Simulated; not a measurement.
Program: an electronic-structure code. Geometries: PBE0-D4/def2-TZVP. ΔE: electronic, gas phase. CCSD(T)/CBS adds triple-zeta CCSD(T) − MP2 to the extrapolated MP2 energy (def2 sets, frozen cores). Functionals use def2-TZVPP. For Br, Ge outer-core shells are correlated without core-valence functions, which leaves a few kJ/mol of doubt a bond. Scalar relativity is left out up to krypton. One conformer a species, not always the lowest.

`[BH2][GeH2][SiH2][SiH3]` + `C[O][AlH][Br]` → `[BH2][GeH2][Br]` + `C[O][AlH][SiH2][SiH3]`  (redistribution)

```json
{"level": "PBE-D4", "ΔE (kJ/mol)": "95.9", "difference from CCSD(T)/CBS": "-11.3"}
{"level": "r2SCAN-D4", "ΔE (kJ/mol)": "104.9", "difference from CCSD(T)/CBS": "-2.3"}
{"level": "ωB97X-V", "ΔE (kJ/mol)": "97.8", "difference from CCSD(T)/CBS": "-9.4"}
{"level": "ωB97M-V", "ΔE (kJ/mol)": "103.9", "difference from CCSD(T)/CBS": "-3.3"}
{"level": "PBE", "ΔE (kJ/mol)": "94.9", "difference from CCSD(T)/CBS": "-12.3"}
{"level": "PBE0", "ΔE (kJ/mol)": "97.3", "difference from CCSD(T)/CBS": "-9.9"}
{"level": "MP2/def2-TZVPP", "ΔE (kJ/mol)": "110.3", "difference from CCSD(T)/CBS": "3.1"}
{"level": "SCS-MP2/def2-QZVPP", "ΔE (kJ/mol)": "106.7", "difference from CCSD(T)/CBS": "-0.5"}
{"level": "HF/CBS(def2)", "ΔE (kJ/mol)": "95.7", "difference from CCSD(T)/CBS": "-11.5"}
{"level": "MP2/CBS(def2)", "ΔE (kJ/mol)": "114.7", "difference from CCSD(T)/CBS": "7.5"}
{"level": "CCSD(T)/CBS", "ΔE (kJ/mol)": "107.2", "difference from CCSD(T)/CBS": "0"}
```

Largest T1 diagnostic among the species: 0.014.

In def2-TZVPP, CCSD(T) changes the Hartree–Fock value by +6.9 kJ/mol (the triples alone add +0.5 kJ/mol) and MP2 changes it by +14.4 kJ/mol.

CCSD(T)/CBS has its own doubt, a few kJ/mol and more with outer-core shells, so smaller differences from it don't rank the levels.

Wall times of runs on species here (7 to 14 atoms): PBE-D4/def2-TZVPP single point (4 runs), 1.9 to 3.7 s each; r2SCAN-D4/def2-TZVPP single point (4 runs), 4.4 to 6.5 s each; wB97X-V/def2-TZVPP single point (4 runs), 6 to 12 s each; wB97M-V/def2-TZVPP single point (4 runs), 8.5 to 17 s each; PBE0-D4/def2-TZVP relaxation (4 runs), 19 s to 3.4 min each; CCSD(T)/def2-TZVPP single point (4 runs), 80 s to 8.6 min each. They ran on 2 to 4 threads of various Arm Neoverse and Intel Xeon processors. The hosts were shared, so the times are rough. The program was a development build.
